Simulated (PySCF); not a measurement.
## Run times: fermium in dyall-v2z

Measured wall times of calculations with PySCF 2.14 in dyall-v2z (26s23p17d12f2g, 282 functions), with two-component X2C-1e, run from one Python driver. Hardware: 8 threads of Intel(R) Xeon(R) Platinum 8259CL CPU @ 2.50GHz on a shared host, 24 GiB allowed. The two-electron integrals over 282 functions were computed once and kept in memory (21 CPU seconds with the set-up); the times below exclude them.

Launch command (the driver calls PySCF for each step listed in the task file):

```bash
OMP_NUM_THREADS=8 python sorun2.py TASK.json OUT
```

```tsv
species	step	iterations	wall time (s)
Fm³⁺ [Rn] 5f11	GHF, spin-free	8	56
Fm³⁺ [Rn] 5f11	GMP2 (37 electrons), spin-free		75
Fm³⁺ [Rn] 5f11	GHF, screened spin-orbit	13	190
Fm³⁺ [Rn] 5f11	GMP2 (37 electrons), screened spin-orbit		14
Fm⁴⁺ [Rn] 5f10	GHF, spin-free	8	56
Fm⁴⁺ [Rn] 5f10	GMP2 (36 electrons), spin-free		12
Fm⁴⁺ [Rn] 5f10	GHF, screened spin-orbit	13	140
Fm⁴⁺ [Rn] 5f10	GMP2 (36 electrons), screened spin-orbit		12
```

Peak memory of the process: 13 GiB. Times on a shared host vary from run to run.
